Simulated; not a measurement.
AlMe2(NMe2) (C₄H₁₂AlN) was relaxed with PBE-D4 (def2-SVP) in these states: charge +1 doublet, neutral singlet. The geometries follow in no particular order.

A:

```xyz
18

Al    0.850   -0.526   -0.228
C     0.632   -2.419    0.150
H    -0.382   -2.801   -0.084
H     0.826   -2.612    1.228
H     1.374   -3.007   -0.429
C     2.237    0.645   -0.923
H     3.229    0.161   -0.814
H     2.270    1.634   -0.422
H     2.073    0.821   -2.009
N    -0.772    0.478    0.208
C    -1.487    0.264    1.440
C    -1.315    1.468   -0.685
H    -1.685    1.229    1.961
H    -0.946   -0.427    2.113
H    -2.492   -0.175    1.225
H    -0.774    1.490   -1.650
H    -2.402    1.298   -0.860
H    -1.239    2.482   -0.220
```

B:

Cartesian coordinates in Å:
```
Al 0.4648 -0.1050 -0.7300
C -0.3835 -1.0887 -2.2133
H -1.3584 -0.6422 -2.5052
H -0.5892 -2.1471 -1.9432
H 0.2582 -1.1010 -3.1187
C 2.2794 0.6645 -0.7751
H 2.8295 0.3651 -1.6913
H 2.8909 0.3483 0.0971
H 2.2552 1.7758 -0.7578
N -0.4976 0.1105 0.7867
C -1.8364 -0.4148 0.9710
C -0.0160 0.8282 1.9508
H -1.8942 -1.1277 1.8310
H -2.1791 -0.9576 0.0664
H -2.5816 0.3927 1.1800
H 1.0087 1.2182 1.7823
H -0.6677 1.7003 2.2072
H 0.0171 0.1805 2.8621
```

Question: Judge from the bond lengths which geometry belongs to which state (an estimate).

Answer: A is the charge +1 doublet (Al1–N10 1.957 Å, Al1–C2 1.943 Å, Al1–C6 1.943 Å); B is the neutral singlet (Al1–N10 1.809 Å, Al1–C2 1.972 Å, Al1–C6 1.972 Å).

Timing: of two timed runs behind this (PBE-D4/def2-SVP relaxation; inputs of 18 atoms), the shorter took 10 s of wall time and the longer 46 s, on 2 threads of AMD EPYC 7R13. Launch command: `dft run in.yaml --threads 2 --pin off --events-out ev --progress --plain --max-ram 32768MiB --backend cpu`. The hosts were shared, and the program was a development build.
